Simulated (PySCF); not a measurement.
Zero-point energy (kcal/mol) of eight silicon and germanium compounds: PBE-D3(BJ) beside B3LYP-D3(BJ), computed with PySCF for isolated molecules in the bases named; differences from unrounded values. The eight are the first of their class met in an unordered collection, after screening for sound electronic states; none was chosen by its value. Each level has its own optimised geometry.

```csv
molecule,basis,B3LYP-D3(BJ),PBE-D3(BJ),difference
"CH₈FN₃Si, SMILES [Si](N)(N)(CF)N",def2-SVP,68.06,66.42,-1.64
"C3H8OSi2, SMILES O[SiH2]C#CC[SiH3]",def2-SVP,58.87,57.09,-1.78
"C3H7FOSi, SMILES C[SiH2]O/C=C\F",def2-SVP,58.57,56.90,-1.67
"C2H5F3Si, SMILES CC[Si](F)(F)F",def2-SVP,46.92,45.73,-1.19
"Ge(H)2(Et)(NH2) (C2H9GeN), SMILES [NH2][GeH2][CH2]C",def2-SVP,66.61,64.97,-1.64
"CH₈N₂O₂Si, SMILES O[Si](O)(N)NC",def2-SVP,68.90,67.16,-1.74
"C₄H₇NSi, SMILES CC1=CN=C[SiH2]1",def2-SVP,61.30,59.43,-1.87
"C2H6ClFSi, SMILES Cl[C@@H](C[SiH3])F",def2-SVP,46.31,44.92,-1.39
```

PBE-D3(BJ) lies below B3LYP-D3(BJ) in 8 and above it in 0 of the eight; the mean signed difference is -1.61 and the largest -1.87 kcal/mol.
